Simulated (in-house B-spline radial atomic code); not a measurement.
Successive ionisation energies of mendelevium; each step leads to the configuration of the next row (after the last: [Kr] 4d10 4f5/2(6) 4f7/2(3)). Dirac energy differences include first-order Breit, QED and recoil terms. NIST's values go from ground level to ground level; the uncertainty of those that are theory runs from under 0.1 % in few-electron ions to several per cent in heavy many-electron ones. Computed with a B-spline radial code for spherical atoms: Dirac-Hartree-Fock, jj configuration that fills j = l - 1/2 first, finite nuclei.

A number in brackets counts the electrons of a j subshell.

| ion | configuration | ionisation energy (eV) | tabulated value (eV) | tabulated kind | computed minus tabulated (eV) | highest orbital | largest mean radius (bohr) |
| --- | --- | --- | --- | --- | --- | --- | --- |
| Md38+ | [Kr] 4d10 4f14 5s2 5p1/2(1) | 1496.7 | 1480 | tabulated theory | 16.7 | 5p1/2 | 0.52193 |
| Md39+ | [Kr] 4d10 4f14 5s2 | 1619.7 | 1620 | tabulated theory | -0.3 | 5s1/2 | 0.51298 |
| Md40+ | [Kr] 4d10 4f14 5s1 | ? | ? | tabulated theory | ? | ? | ? |
| Md41+ | [Kr] 4d10 4f14 | 1993.6 | 1840 | tabulated theory | 153.6 | 4f7/2 | 0.30499 |
| Md42+ | [Kr] 4d10 4f5/2(6) 4f7/2(7) | 2069.3 | 1930 | tabulated theory | 139.3 | 4f7/2 | 0.3033 |
| Md43+ | [Kr] 4d10 4f5/2(6) 4f7/2(6) | 2146.0 | 2020 | tabulated theory | 126.0 | 4f7/2 | 0.30163 |
| Md44+ | [Kr] 4d10 4f5/2(6) 4f7/2(5) | ? | ? | tabulated theory | ? | ? | ? |
| Md45+ | [Kr] 4d10 4f5/2(6) 4f7/2(4) | 2302.5 | 2200 | tabulated theory | 102.5 | 4f7/2 | 0.2983 |

Q: Fill in the row of Md40+.

A: ionisation energy (eV): 1666.3; tabulated value (eV): 1660; computed minus tabulated (eV): 6.3; highest orbital: 5s1/2; largest mean radius (bohr): 0.51027.

Q: Fill in the row of Md44+.

A: ionisation energy (eV): 2223.7; tabulated value (eV): 2110; computed minus tabulated (eV): 113.7; highest orbital: 4f7/2; largest mean radius (bohr): 0.29996.

Time and hardware: 9 timed runs behind this took 0.53 to 0.99 s of wall time each (median 0.84 s), on one thread (processor not recorded).
